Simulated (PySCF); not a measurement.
C₅H₅F, SMILES C=C(C=C=C)F. Atoms are numbered in the order given.

```xyz
11

C     -0.1103    -2.6636     0.0000
C      0.3533    -1.4353     0.0000
C      0.8340    -0.1982     0.0000
C      0.0075     1.0073     0.0000
C      0.4632     2.2774     0.0000
F     -1.3201     0.7690     0.0000
H     -0.3179    -3.2015    -0.9421
H     -0.3179    -3.2015     0.9421
H      1.9266    -0.0383     0.0000
H     -0.2387     3.1219     0.0000
H      1.5430     2.4732     0.0000
```
Charge 0, spin multiplicity 1.

Coordinates come from a PBE-D3(BJ)/def2-SVP optimisation. This is a generated structure with no PubChem entry under its InChIKey; it may be hypothetical. One conformer was computed; it need not be the lowest.

Method: PBE/def2-TZVP in PySCF.

ESP charges are fitted to the potential on shells at 1.4 to 2.0 van der Waals radii. Atomic charges (e):

```json
[
 {"atom": "C1", "Mulliken": "-0.27", "Löwdin": "-0.20", "meta-Löwdin": "-0.29", "IAO": "-0.35", "ESP fit": "-0.61"},
 {"atom": "C2", "Mulliken": "0.05", "Löwdin": "-0.06", "meta-Löwdin": "(withheld)", "IAO": "0.05", "ESP fit": "0.30"},
 {"atom": "C3", "Mulliken": "-0.25", "Löwdin": "-0.15", "meta-Löwdin": "(withheld)", "IAO": "-0.22", "ESP fit": "-0.52"},
 {"atom": "C4", "Mulliken": "0.28", "Löwdin": "-0.33", "meta-Löwdin": "(withheld)", "IAO": "0.30", "ESP fit": "0.55"},
 {"atom": "C5", "Mulliken": "-0.33", "Löwdin": "-0.21", "meta-Löwdin": "-0.33", "IAO": "-0.39", "ESP fit": "-0.74"},
 {"atom": "F6", "Mulliken": "-0.16", "Löwdin": "0.21", "meta-Löwdin": "(withheld)", "IAO": "-0.25", "ESP fit": "-0.18"},
 {"atom": "H7", "Mulliken": "0.14", "Löwdin": "0.14", "meta-Löwdin": "0.15", "IAO": "0.18", "ESP fit": "0.24"},
 {"atom": "H8", "Mulliken": "0.14", "Löwdin": "0.14", "meta-Löwdin": "0.15", "IAO": "0.18", "ESP fit": "0.24"},
 {"atom": "H9", "Mulliken": "0.13", "Löwdin": "0.17", "meta-Löwdin": "0.15", "IAO": "0.18", "ESP fit": "0.22"},
 {"atom": "H10", "Mulliken": "0.13", "Löwdin": "0.13", "meta-Löwdin": "0.14", "IAO": "0.17", "ESP fit": "0.25"},
 {"atom": "H11", "Mulliken": "0.13", "Löwdin": "0.14", "meta-Löwdin": "0.14", "IAO": "0.16", "ESP fit": "0.25"}
]
```

Q: What belongs in the gaps? (The exact figures need the calculation; the answer reports its results.)

A: 
- C2, meta-Löwdin: 0.04
- C3, meta-Löwdin: -0.19
- C4, meta-Löwdin: 0.29
- F6, meta-Löwdin: -0.25

Computed Mayer and Wiberg (Löwdin basis) orders of the bonds:
```
bond    Mayer  Wiberg
------  -----  ------
C1–C2    1.96    2.19
C2–C3    1.83    1.93
C3–C4    1.07    1.26
C4–C5    1.78    2.00
C4–F6    1.13    1.71
C1–H7    0.92    0.86
C1–H8    0.92    0.86
C3–H9    0.91    0.79
C5–H10   0.94    0.88
C5–H11   0.94    0.88
```
